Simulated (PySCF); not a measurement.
C6H11NSi2.
SMILES: `[SiH3][SiH2]Nc1ccccc1`

Torsions of this conformer, `[SiH3:1][SiH2:2][NH:3][c:4]1[cH:5][cH:6][cH:7][cH:8][cH:9]1`: Si1–Si2–N3–C4 61°, Si2–N3–C4–C5 -173°.

The closed-shell ground state was solved at several levels (PySCF, density fitting, gas phase, non-relativistic). Isolated species at its PBE0-D3(BJ)/def2-SVP geometry (one conformer only).

```tsv
level	basis functions	HOMO (eV)	LUMO (eV)	gap (eV)	dipole (D)
PBE0/pcSseg-1	222	-6.03	-0.23	5.80	1.08
PBE/pcSseg-1	222	-5.05	-1.10	3.95	1.14
```

Problem. Estimate the row for CAM-B3LYP/def2-SVPD, a basis of 276 functions; the other rows only guide the guess.

Solution. HOMO -7.19 eV, LUMO 0.75 eV, gap 7.94 eV, dipole 0.99 D.

Problem. Over all these levels, which gives the widest orbital gap and which the narrowest?

Solution. CAM-B3LYP/def2-SVPD (range-separated hybrid) has the widest, 7.94 eV, and PBE/pcSseg-1 (GGA) the narrowest, 3.95 eV. Functional and basis both differ between the two, so the spread mixes both effects.

Problem. How far do the dipole and the HOMO energy spread over the levels?

Solution. The dipole runs from 0.99 to 1.14 D (mean 1.07 D) and the HOMO from -7.19 to -5.05 eV.

Wall-clock times with 20 atoms in the input: PBE0/pcSseg-1 NMR shielding, 67 s; PBE/pcSseg-1 NMR shielding, 82 s; TDDFT CAM-B3LYP/def2-SVPD, 5 min. They ran on one thread (processor not recorded). This isn't a like-for-like benchmark.
